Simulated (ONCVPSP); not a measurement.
Cutoff test, U, ONCV

uranium (U), optimised norm-conserving Vanderbilt (ONCV), made with ONCVPSP 4.0.1 (LDA (Perdew-Wang 92), non-relativistic). Core [Xe] 4f14 5d10, reference 5f3 6s2 6p6 6d1 7s1.5 7p0.5. Waves: 6s+7s: rc 2.65 bohr, ncon 5, nbas 8, qcut 3.5 1/bohr, 2 projectors; 6p+7p: rc 2.95 bohr, ncon 4, nbas 9, qcut 4.9 1/bohr, 2 projectors; 6d: rc 2.40 bohr, ncon 3, nbas 6, qcut 3.7 1/bohr, 2 projectors, debl 3.1 Ha; 5f: rc 1.75 bohr, ncon 4, nbas 9, qcut 11.7 1/bohr, 3 projectors, debl 0.9 Ha. Local part: polynomial inside 1.25 bohr (lpopt 4, dvloc0 4 Ha). Core correction: Teter function, fcfact 5, rcfact 1.05.

Q: For each optimised wave give the share of its norm inside rc, the residual kinetic energy above qcut (Ha) and the cutoffs (Ha) for errors of 10, 1, 0.1 and 0.01 mHa per electron.

A:

| wave | norm inside rc | residual KE | 10 mHa | 1 mHa | 0.1 mHa | 0.01 mHa |
| --- | --- | --- | --- | --- | --- | --- |
| 6s | 0.950 | 2.9e-03 | 4.8 | 12.3 | 22.5 | 26.0 |
| 7s | 0.072 | 1.2e-03 | 3.4 | 6.4 | 17.7 | 26.2 |
| 6p | 0.937 | 1.0e-07 | 3.2 | 4.2 | 7.8 | 9.5 |
| 7p | 0.045 | 1.3e-07 | 2.2 | 3.5 | 6.7 | 9.2 |
| 6d | 0.376 | 3.6e-05 | 3.5 | 4.8 | 5.9 | 21.2 |
| d projector 2 | 0.113 | 1.3e-03 | 5.7 | 8.2 | 26.9 | 35.7 |
| 5f | 0.817 | 5.9e-09 | 37.5 | 45.2 | 51.4 | 56.5 |
| f projector 2 | 0.069 | 2.1e-09 | 31.4 | 40.6 | 48.1 | 54.3 |
| f projector 3 | 0.073 | 9.3e-09 | 33.9 | 43.0 | 50.5 | 56.5 |

The occupied waves need 45 Ha and 51 Ha for 1 and 0.1 mHa. Note: no bound ghost flagged; GHOST(+) flagged for s at 0.49 eV, p at 67.8 eV.

Time and hardware: the ONCVPSP run behind this needed 5.4 s (wall time) on one thread (processor not recorded).
